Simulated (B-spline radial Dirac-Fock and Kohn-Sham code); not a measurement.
# Np⁴⁺: L2-M23M23 lines in intermediate coupling

System: the Np⁴⁺ ion in the configuration [Rn] 5f3.

Input of the calculation (task.json; shells as n, l, electrons):

```json
{"items": [{
  "Z": 93,
  "q": 4,
  "cfg": [[1, 0, 2], [2, 0, 2], [2, 1, 6], [3, 0, 2], [3, 1, 6], [3, 2, 10], [4, 0, 2], [4, 1, 6], [4, 2, 10], [4, 3, 14], [5, 0, 2], [5, 1, 6], [5, 2, 10], [5, 3, 3], [6, 0, 2], [6, 1, 6]],
  "A": 237,
  "rrms": 5.7436,
  "do": ["binding", "quiet", "double"]
}]}
```

Command: `python xray_run.py task.json out`

Level of theory: Dirac-Fock ΔSCF + Breit + QED; an atomic code on a B-spline grid. The two-hole levels come from diagonalising the Coulomb interaction among the jj configurations; intensities are independent-particle Coulomb rates. Kinetic energies are from the vacuum level. No correlation. Open outer shells are spectators and are not coupled to the holes.

```tsv
kinetic energy (eV)	J	leading jj holes (weight)	leading LS term (weight)	intensity (%)
10696.9	0	M2M2 (1.00)	³P0 (0.66)	28.5
11640.0	2	M2M3 (1.00)	¹D2 (0.68)	48.2
11652.5	1	M2M3 (1.00)	³P1 (1.00)	22.3
12557.7	0	M3M3 (1.00)	¹S0 (0.66)	0.6
12582.6	2	M3M3 (1.00)	³P2 (0.68)	0.4
```

The strongest line, by its leading LS label ¹D2, lies at 11640.0 eV. The mean weight of the leading component is 1.00 in jj and 0.73 in LS coupling, so jj labels describe these levels better.
